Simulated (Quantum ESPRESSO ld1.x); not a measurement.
The run below uses ld1.x (Quantum ESPRESSO 7.5).

```
 &input
    atom='Co',
    iswitch=1,
    rel=1,
    lsd=1,
    dft='PZ',
    config='[Ar] 3d7 4s2',
    latt=1,
    prefix='ld1',
    max_out_wfc=37,
    file_charge='ld1.rho',
 /
```

Command: `OMP_NUM_THREADS=1 ld1.x < ld1.in > ld1.out`

Output (excerpt):

```
     Program LD1 v.7.5 starts

     --------------------------- All-electron run ----------------------------

     scalar relativistic calculation

     atomic number is 27.00
     dft =PZ   lsd =1 sic =0 latt =1  beta=0.20 tr2=1.0E-14
     Exchange-correlation= PZ
                           (   1   1   0   0   0   0   0)
     mesh =1989 r(mesh) = 100.29974 a.u. xmin = -8.00 dx = 0.00800
     1 Ry =  13.60569312 eV, c = 137.03599908

     n l     nl                  e(Ry)          e(Ha)          e(eV)
     1 0     1S 1( 1.00)      -556.9475      -278.4738     -7577.6571
     2 0     2S 1( 1.00)       -66.0534       -33.0267      -898.7017
     2 1     2P 1( 3.00)       -56.6594       -28.3297      -770.8904
     3 0     3S 1( 1.00)        -7.6643        -3.8321      -104.2778
     3 1     3P 1( 3.00)        -4.9894        -2.4947       -67.8842
     3 2     3D 1( 5.00)        -0.7838        -0.3919       -10.6646
     4 0     4S 1( 1.00)        -0.5307        -0.2653        -7.2205
     1 0     1S 2( 1.00)      -556.9461      -278.4730     -7577.6371
     2 0     2S 2( 1.00)       -65.9355       -32.9678      -897.0983
     2 1     2P 2( 3.00)       -56.5684       -28.2842      -769.6528
     3 0     3S 2( 1.00)        -7.4357        -3.7178      -101.1676
     3 1     3P 2( 3.00)        -4.7670        -2.3835       -64.8584
     3 2     3D 2( 2.00)        -0.5888        -0.2944        -8.0107
     4 0     4S 2( 1.00)        -0.4977        -0.2489        -6.7717

     final scf error:  3.7E-15 reached in  23 iterations

     Etot =   -2781.816087 Ry,   -1390.908043 Ha,  -37848.536004 eV
     Total magnetization:    3.00 Bohr mag.

     Ekin =    2815.869302 Ry,    1407.934651 Ha,   38311.853595 eV
     Encl =   -6666.454678 Ry,   -3333.227339 Ha,  -90701.736562 eV
     Eh   =    1182.653639 Ry,     591.326820 Ha,   16090.822490 eV
     Exc  =    -113.884351 Ry,     -56.942175 Ha,   -1549.475526 eV
```

Run on one thread of a shared host, so times are rough (Intel(R) Xeon(R) Processor @ 2.60GHz): 0.62 s of CPU time, 0.91 s wall, 23 iterations on 1989 mesh points.
